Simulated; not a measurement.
Consider the formal exchange of groups at the Si–Al bond: `[F][Al]([F])[SiH3]` + `BB1CC1` → `[SiH3]BB1CC1` + `[F][AlH][F]`.

Calculated with an electronic-structure code (gas phase, PBE0-D4/def2-TZVP geometries, no zero-point term in ΔE). CCSD(T)/CBS is the MP2 limit (def2-TZVPP, def2-QZVPP) plus CCSD(T) − MP2 in def2-TZVPP, frozen cores. This one scheme is used for every species. Functionals use def2-TZVPP. B3LYP here is the variant with VWN-RPA as its local correlation; programs differ in this. Each species was taken in one conformer, which may not be the lowest.

```csv
level,ΔE (kJ/mol),difference from CCSD(T)/CBS
PBE-D4,8.6,-0.4
r2SCAN-D4,6.2,-2.8
PBE0-D4,10.9,1.9
B3LYP-D4,9.5,0.5
ωB97X-V,12.8,3.8
ωB97M-V,8.1,-0.9
B2PLYP,10.6,1.6
PBE,11.3,2.3
r2SCAN,7.2,-1.8
PBE0,13.4,4.4
B3LYP,13.6,4.6
HF/def2-TZVPP,20.7,11.7
MP2/def2-TZVPP,5.6,-3.4
SCS-MP2/def2-TZVPP,8.6,-0.4
CCSD/def2-TZVPP,11.3,2.3
CCSD(T)/def2-TZVPP,8.5,-0.5
HF/def2-QZVPP,20.4,11.4
MP2/def2-QZVPP,5.7,-3.3
SCS-MP2/def2-QZVPP,8.8,-0.2
HF/CBS(def2),20.3,11.3
MP2/CBS(def2),6.1,-2.9
CCSD/CBS(def2),11.8,2.8
CCSD(T)/CBS,9.0,0
```

Largest T1 diagnostic among the species: 0.016.

In def2-TZVPP, CCSD(T) changes the Hartree–Fock value by −12.2 kJ/mol (the triples alone add −2.8 kJ/mol) and MP2 changes it by −15.2 kJ/mol. The D4 term adds −4.1 kJ/mol with B3LYP and −2.4 kJ/mol with PBE0; it sums over pairs of atoms, weighted by their polarisabilities, and B3LYP, whose exchange is more repulsive, gets the larger term.

CCSD(T)/CBS has its own doubt, a few kJ/mol and more with outer-core shells, so smaller differences from it don't rank the levels.

Wall-clock times of runs on species here (4 to 13 atoms): PBE-D4/def2-TZVPP single point (4 runs), 1.5 to 2.8 s each on 2 to 4 threads; B97M-V/def2-TZVPP single point (3 runs), 3.1 to 8 s each on 2 threads; CCSD(T)/def2-QZVPP single point, 11 s on one NVIDIA H100 GPU, with 2 threads; PBE0-D4/def2-TZVP vibrational analysis (3 runs), 21 s to 1.7 min each on 2 threads. They ran on AMD EPYC 7B13 or Arm Neoverse V2 (where recorded). Some hosts and some GPUs were shared, so the times are rough. The program was a development build.
